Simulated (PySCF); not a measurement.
Si(F)(SH)3 (FH₃S₃Si), SMILES F[Si](S)(S)S. Heavy atoms are numbered as in [F:1][Si:2]([SH:3])([SH:4])[SH:5]. Hydrogens are named by the atom that carries them.

The structure is a stationary point at r2SCAN-D4/def2-SVP. This is a generated structure with no PubChem entry under its InChIKey; it may be hypothetical. Other conformers were not sampled.

These are PBE/def2-TZVP (PySCF) values and carry that method's errors.

ESP charges are fitted to the potential on shells at 1.4 to 2.0 van der Waals radii. Atomic charges (e), one atom of each kind:

```
atom     Mulliken    IAO  ESP fit  meta-Löwdin  Löwdin
-------  --------  -----  -------  -----------  ------
F1          -0.26  -0.51    -0.24        -0.48    0.01
Si2          0.54   1.03     0.28         0.93   -0.76
S3 (SH)     -0.26  -0.29    -0.22        -0.27    0.18
H on S3      0.17   0.12     0.21         0.12    0.07
```

Computed Mayer and Wiberg (Löwdin basis) orders of the bonds:
```tsv
bond	Mayer	Wiberg
F1–Si2	1.14	1.71
Si2–S3	1.20	1.68
Si2–S4	1.20	1.68
Si2–S5	1.20	1.68
```
